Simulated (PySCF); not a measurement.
Isomers of C9H8F2, mass 154.059 u with the commonest isotopes. Method used: PBE0/pcSseg-1 in PySCF (dipole) on a GFN2-xTB geometry, gas phase. One conformer each, none proved a minimum here; rigid rotors.

Task: Order these by out-of-plane moment Σ m c² = (Ia + Ib − Ic)/2, smallest first.
A. `[F:1][CH2:2][C:3]1=[C:4]([F:5])[C@@H:6]2[CH:7]=[CH:8][C@@H:9]3[C@H:10]1[C@H:11]23` with F1–C2–C3–C4 -129°, C3–C4–C6–C7 89°, C4–C6–C7–C8 -90°, C7–C8–C9–C10 57°, C8–C9–C10–C11 -93°
B. `[F:1][CH2:2][C:3]1=[CH:4]/[CH:5]=[CH:6]\[CH:7]=[CH:8]/[C:9]([F:10])=[CH:11]\1` with F1–C2–C3–C4 -1°, C3–C4–C5–C6 -59°, C5–C6–C7–C8 57°, C7–C8–C9–F10 126°, C2–C3–C11–C9 -125°
C. `[F:1][CH2:2][c:3]1[c:4]([F:5])[cH:6][cH:7][c:8]2[c:9]1[CH2:10][CH2:11]2` with F1–C2–C3–C4 180°
D. `[CH2:1]=[CH:2][c:3]1[cH:4][cH:5][cH:6][cH:7][c:8]1[CH:9]([F:10])[F:11]` with C1–C2–C3–C4 36°, C7–C8–C9–F10 -13°
E. `[CH3:1][C:2]1=[CH:3][C@@H:4]2[C:5]([F:6])=[C:7]([F:8])[C@@H:9]3[C@H:10]1[C@H:11]23` with C2–C3–C4–C5 90°, C3–C4–C5–F6 82°, C5–C7–C9–C10 57°, C7–C9–C10–C11 -92°
F. `[CH2:1]=[C:2]1[CH:3]=[CH:4][CH:5]=[CH:6][C:7]([CH:8]([F:9])[F:10])=[CH:11]1` with C6–C7–C8–F9 -176°
G. `[F:1][CH:2]([F:3])[C:4]1=[CH:5]/[CH:6]=[CH:7]\[CH:8]=[CH:9]/[CH:10]=[CH:11]\1` with F1–C2–C4–C5 -113°, C4–C5–C6–C7 58°, C6–C7–C8–C9 -59°, C8–C9–C10–C11 59°, C2–C4–C11–C10 123°

Result: C (4.78 u·Å²), F (18.30 u·Å²), D (31.31 u·Å²), B (54.78 u·Å²), G (64.61 u·Å²), A (66.07 u·Å²), E (121.87 u·Å²).

Task: Order these by dipole moment, largest first.
A. `[F:1][CH2:2][c:3]1[c:4]([F:5])[cH:6][cH:7][c:8]2[c:9]1[CH2:10][CH2:11]2` with F1–C2–C3–C4 180°
B. `[F:1][CH:2]([F:3])[C:4]1=[CH:5]/[CH:6]=[CH:7]\[CH:8]=[CH:9]/[CH:10]=[CH:11]\1` with F1–C2–C4–C5 -113°, C4–C5–C6–C7 58°, C6–C7–C8–C9 -59°, C8–C9–C10–C11 59°, C2–C4–C11–C10 123°
C. `[CH3:1][C:2]1=[CH:3][C@@H:4]2[C:5]([F:6])=[C:7]([F:8])[C@@H:9]3[C@H:10]1[C@H:11]23` with C2–C3–C4–C5 90°, C3–C4–C5–F6 82°, C5–C7–C9–C10 57°, C7–C9–C10–C11 -92°
D. `[F:1][CH2:2][C:3]1=[CH:4]/[CH:5]=[CH:6]\[CH:7]=[CH:8]/[C:9]([F:10])=[CH:11]\1` with F1–C2–C3–C4 -1°, C3–C4–C5–C6 -59°, C5–C6–C7–C8 57°, C7–C8–C9–F10 126°, C2–C3–C11–C9 -125°
E. `[F:1][CH2:2][C:3]1=[C:4]([F:5])[C@@H:6]2[CH:7]=[CH:8][C@@H:9]3[C@H:10]1[C@H:11]23` with F1–C2–C3–C4 -129°, C3–C4–C6–C7 89°, C4–C6–C7–C8 -90°, C7–C8–C9–C10 57°, C8–C9–C10–C11 -93°

Result: C (2.92 D), B (2.49 D), E (2.09 D), A (1.41 D), D (0.72 D).

Task: Order these by rotational constant B, smallest first.
A. `[F:1][CH2:2][c:3]1[c:4]([F:5])[cH:6][cH:7][c:8]2[c:9]1[CH2:10][CH2:11]2` with F1–C2–C3–C4 180°
B. `[CH2:1]=[C:2]1[CH:3]=[CH:4][CH:5]=[CH:6][C:7]([CH:8]([F:9])[F:10])=[CH:11]1` with C6–C7–C8–F9 -176°
C. `[CH2:1]=[CH:2][c:3]1[cH:4][cH:5][cH:6][cH:7][c:8]1[CH:9]([F:10])[F:11]` with C1–C2–C3–C4 36°, C7–C8–C9–F10 -13°
D. `[F:1][CH:2]([F:3])[C:4]1=[CH:5]/[CH:6]=[CH:7]\[CH:8]=[CH:9]/[CH:10]=[CH:11]\1` with F1–C2–C4–C5 -113°, C4–C5–C6–C7 58°, C6–C7–C8–C9 -59°, C8–C9–C10–C11 59°, C2–C4–C11–C10 123°
E. `[CH3:1][C:2]1=[CH:3][C@@H:4]2[C:5]([F:6])=[C:7]([F:8])[C@@H:9]3[C@H:10]1[C@H:11]23` with C2–C3–C4–C5 90°, C3–C4–C5–F6 82°, C5–C7–C9–C10 57°, C7–C9–C10–C11 -92°
F. `[F:1][CH2:2][C:3]1=[CH:4]/[CH:5]=[CH:6]\[CH:7]=[CH:8]/[C:9]([F:10])=[CH:11]\1` with F1–C2–C3–C4 -1°, C3–C4–C5–C6 -59°, C5–C6–C7–C8 57°, C7–C8–C9–F10 126°, C2–C3–C11–C9 -125°

Result: D (765.0 MHz), B (823.8 MHz), F (852.1 MHz), E (1025 MHz), C (1053 MHz), A (1202 MHz).

```csv
SMILES,point group,Ia (u·Å²),Ib (u·Å²),Ic (u·Å²),κ,μa (D),μb (D),μc (D)
CC1=C[C@@H]2C(F)=C(F)[C@@H]3[C@H]1[C@@H]32,C1,298.49,493.28,548.04,-0.73,2.50,0.53,1.42
FCc1c(F)ccc2c1CC2,Cs,368.91,420.31,779.66,0.54,1.23,0.69,0.00
FCC1=C(F)[C@@H]2C=C[C@@H]3[C@H]1[C@@H]32,C1,280.75,487.32,635.94,-0.52,1.93,0.63,0.49
FC(F)C1=C/C=C\C=C/C=C\1,C1,244.78,660.60,776.17,-0.84,2.38,0.56,0.48
C=Cc1ccccc1C(F)F,C1,368.06,480.02,785.47,0.12,2.28,0.18,0.86
FCC1=C/C=C\C=C/C(F)=C\1,C1,322.37,593.12,805.92,-0.52,0.44,0.50,0.26
C=C1C=CC=CC(C(F)F)=C1,C1,288.10,613.44,864.94,-0.59,1.76,1.13,1.16
```

Timing: 7 timed runs behind this (PBE0/pcSseg-1 NMR shielding; inputs of 19 atoms) needed 45 s to 1.9 min of wall time each (median 50 s), on one thread of AMD EPYC 7R43. The hosts were shared with other jobs.
